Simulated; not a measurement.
Input:

```yaml
crystal:
  periodic: [false, false, false]
  atoms:
    - { symbol: O, position_ang: [-2.5714, 0.5915, -0.836] }
    - { symbol: C, position_ang: [-2.0318, 0.5296, 0.2124] }
    - { symbol: Sn, position_ang: [0.0367, 0.8186, 0.2738] }
    - { symbol: Si, position_ang: [1.2581, -0.8588, -1.2087] }
    - { symbol: S, position_ang: [0.8404, 0.499, 2.5377] }
    - { symbol: H, position_ang: [-2.575, 0.309, 1.1172] }
    - { symbol: H, position_ang: [0.4897, 2.4369, -0.2494] }
    - { symbol: H, position_ang: [0.7422, -0.6772, -2.5904] }
    - { symbol: H, position_ang: [2.6446, -0.6571, -1.1189] }
    - { symbol: H, position_ang: [0.8575, -2.2231, -0.7144] }
    - { symbol: H, position_ang: [0.3743, -0.8253, 2.5974] }
basis:
  gaussian: { orbitals: def2-SVP }
hamiltonian:
  xc: blyp
  dispersion: d4
relax:
  f_tol: 0.015
  max_steps: 40
output:
  orbitals: {}
```

Run as:

```bash
$ dft run input.yaml --threads 2 --pin off --max-ram 3072MiB --backend cpu --events-out ev --progress --plain --runs-dir out
```

Hardware: 2 threads of Intel(R) Xeon(R) CPU @ 2.80GHz (Skylake/Cascade Lake), with other jobs on the host.

**Question.** Roughly how long does this run take, and how much memory?

**Answer.** 48 s, with a peak of 0.2 GiB, for 17 ionic steps.
